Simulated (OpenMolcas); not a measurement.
# Pa4+: input and output

Pa4+ among 8 point charges of -2 e arranged as a hexagonal bipyramid (D6h), 2.91 Å from the ion, with the axial distance 3.434 Å. With inversion symmetry the input lists one of each pair of outer charges.

Input:

```
&GATEWAY
Coord
1

Pa 0.0 0.0 0.0
Basis=ANO-RCC-VDZP
Group=XYZ
NoMove
AngMom=0.0 0.0 0.0
AMFI
XField
4 Angstrom 0
2.910000 0.000000 0.000000 -2.000000
1.455000 2.520134 0.000000 -2.000000
1.455000 -2.520134 0.000000 -2.000000
0.000000 0.000000 3.433800 -2.000000
&SEWARD
* reference wave functions (RASSCF and RASSI steps not shown): 1 electron in 7 orbitals (5f)
>>> COPY JOB001 $Project.JobIph
&CASPT2
Multistate=7 1 2 3 4 5 6 7
NoMult
Frozen=20 19
IPEA=0.25
Imaginary=0.1
MaxIter=60
WThr=0.0 0.3 0.05
PrWF=0.5
NoMix
```

Launched by
```bash
OMP_NUM_THREADS=1 MOLCAS_MEM=2252 MOLCAS_PROJECT=a pymolcas a.inp > a.log  # once for each step of the input, in one work folder
```

Output, cut to the results:

```
--- CASPT2 ---
Orbital specifications:
      -----------------------

      Symmetry species                           1   2
                                                ag  au
      Frozen orbitals                           20  19
      Inactive orbitals                          1   3
      Active orbitals                            0   7
      Secondary orbitals                        21  13
      Deleted orbitals                           0   0
      Number of basis functions                 42  42
Type of calculation                        SS-CASPT2
      Fock operator                              state-specific
      IPEA shift                                 0.25
      Real shift                                 0.00
      Imaginary shift                            0.10
      The input orbitals will be transformed to quasi-canonical
Reference energy:      -27186.6328789829
      E2 (Non-variational):      -0.1524641917
      Shift correction:          -0.0001554370
      E2 (Variational):          -0.1526196287
      Total energy:          -27186.7854986116
      Residual norm:              0.0000000938
      Reference weight:           0.95529
      Contributions to the CASPT2 correlation energy
      Active & Virtual Only:         -0.0000000000
      One Inactive Excited:          -0.0324898042
      Two Inactive Excited:          -0.1199743875
Reference energy:      -27186.6322469889
      E2 (Non-variational):      -0.1532303492
      Shift correction:          -0.0001600051
      E2 (Variational):          -0.1533903543
      Total energy:          -27186.7856373433
      Residual norm:              0.0000001025
      Reference weight:           0.95470
      Contributions to the CASPT2 correlation energy
      Active & Virtual Only:          0.0000000000
      One Inactive Excited:          -0.0332783856
      Two Inactive Excited:          -0.1199519636
::    CASPT2 Root  1     Total energy: -27186.78549861
::    CASPT2 Root  2     Total energy: -27186.78563734
::    CASPT2 Root  3     Total energy: -27186.78563792
::    CASPT2 Root  4     Total energy: -27186.78119671
::    CASPT2 Root  5     Total energy: -27186.78122665
::    CASPT2 Root  6     Total energy: -27186.76718507
::    CASPT2 Root  7     Total energy: -27186.76551837
```

Spin-orbit levels above the lowest, with the averaged single-state CASPT2 energies on the diagonal:

```json
{"E (cm-1)": "0", "Degeneracy": "2", "2S+1": "2", "J": "2.50", "|mJ| (%)": "1/2 (100)", "g": "0.85 2.57 2.57"}
{"E (cm-1)": "700", "Degeneracy": "2", "2S+1": "2", "J": "2.50", "|mJ| (%)": "3/2 (100)", "g": "0.00 0.00 2.70"}
{"E (cm-1)": "3410", "Degeneracy": "2", "2S+1": "2", "J": "2.57", "|mJ| (%)": "5/2 (100)", "g": "0.01 0.01 4.71"}
{"E (cm-1)": "6400", "Degeneracy": "2", "2S+1": "2", "J": "3.50", "|mJ| (%)": "1/2 (100)", "g": "1.15 4.58 4.58"}
{"E (cm-1)": "6690", "Degeneracy": "2", "2S+1": "2", "J": "3.49", "|mJ| (%)": "3/2 (100)", "g": "0.00 0.00 3.30"}
{"E (cm-1)": "8110", "Degeneracy": "2", "2S+1": "2", "J": "3.45", "|mJ| (%)": "5/2 (100)", "g": "0.27 0.27 5.26"}
{"E (cm-1)": "10680", "Degeneracy": "2", "2S+1": "2", "J": "3.50", "|mJ| (%)": "7/2 (100)", "g": "0.28 0.28 7.97"}
```

Point charges carry no covalency, so the field is a model and not that of real ligands. An unlabelled pair can be two single states that coincide in this model. No measured value stands beside these numbers.

Cost: the run behind this needed 1.4 s (wall time) on one thread (processor not recorded).
